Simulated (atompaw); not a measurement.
**Which change was made? (Cm, PAW (atompaw))**

| Quantity | Value |
| --- | --- |
| Element | Cm (Z = 96) |
| Generator | atompaw 4.2.0.5 |
| Type | PAW |
| Functional | LDA (PW92) |
| Relativity | scalar-relativistic |
| Frozen core | [Rn] |
| Valence charge | 10 |
| Reference configuration | 5f7 6d1 7s2 7p0 |
| Partial waves | 7s (bound): rc 3.00 bohr; 7s channel at 0.25 Ry: rc 3.00 bohr; 7p (bound, empty): rc 3.00 bohr; 7p channel at 0.85 Ry: rc 3.00 bohr; 6d (bound): rc 3.00 bohr; 6d channel at 4.2 Ry: rc 3.00 bohr; 5f (bound): rc 1.15 bohr; 5f channel at 1.6 Ry: rc 1.15 bohr |
| Local potential | bessel scheme, radius 1.95 bohr |
| Core correction | smooth core density matched at 2.70 bohr |
| Augmentation charge | gaussian compensation charge, radius 2.70 bohr; PAW radius 3.00 bohr; waves and projectors: custom polynom gramschmidtortho |

Cutoffs, loose and tight: the cutoffs (Ry, on a coarse ladder) from which the occupation-weighted sum of valence levels, in a spherical-Bessel basis at the reference potential, stays within 10 and 1 mRy of its value at 400 Ry. They see the waves, projectors and local potential, not the compensation charge or the core.

The base gives: outcome: generated; cutoff, loose: 140 Ry; cutoff, tight: 230 Ry; bound ghosts: s, p.

Problem. After one change the result is: outcome: generated; cutoff, loose: 90 Ry; cutoff, tight: 140 Ry; bound ghosts: s, p. Which change was it?
A. all radii scaled by about 0.84 (s 2.52, p 2.52, d 2.52, f 0.96 bohr); local potential bessel scheme, radius 1.64 bohr; augmentation gaussian compensation charge, radius 2.26 bohr; PAW radius 2.52 bohr; waves and projectors: custom polynom gramschmidtortho; core correction smooth core density matched at 2.26 bohr
B. all radii scaled by about 1.28 (s 3.84, p 3.84, d 3.84, f 1.46 bohr); local potential bessel scheme, radius 2.50 bohr; augmentation gaussian compensation charge, radius 3.44 bohr; PAW radius 3.84 bohr; waves and projectors: custom polynom gramschmidtortho; core correction smooth core density matched at 3.44 bohr
C. all radii scaled by about 1.17 (s 3.50, p 3.50, d 3.50, f 1.34 bohr); local potential bessel scheme, radius 2.28 bohr; augmentation gaussian compensation charge, radius 3.16 bohr; PAW radius 3.50 bohr; waves and projectors: custom polynom gramschmidtortho; core correction smooth core density matched at 3.16 bohr

Solution. B. The others give: all radii scaled by about 0.84 (s 2.52, p 2.52, d 2.52, f 0.96 bohr); local potential bessel scheme, radius 1.64 bohr; augmentation gaussian compensation charge, radius 2.26 bohr; PAW radius 2.52 bohr; waves and projectors: custom polynom gramschmidtortho; core correction smooth core density matched at 2.26 bohr → outcome: generated; cutoff, loose: 180 Ry; cutoff, tight: 230 Ry; bound ghosts: s, p | all radii scaled by about 1.17 (s 3.50, p 3.50, d 3.50, f 1.34 bohr); local potential bessel scheme, radius 2.28 bohr; augmentation gaussian compensation charge, radius 3.16 bohr; PAW radius 3.50 bohr; waves and projectors: custom polynom gramschmidtortho; core correction smooth core density matched at 3.16 bohr → outcome: generated; cutoff, loose: 110 Ry; cutoff, tight: 160 Ry; bound ghosts: s, p.

Cost: 4 timed runs behind this took 18 to 21 s of wall time each, on one thread (processor not recorded).
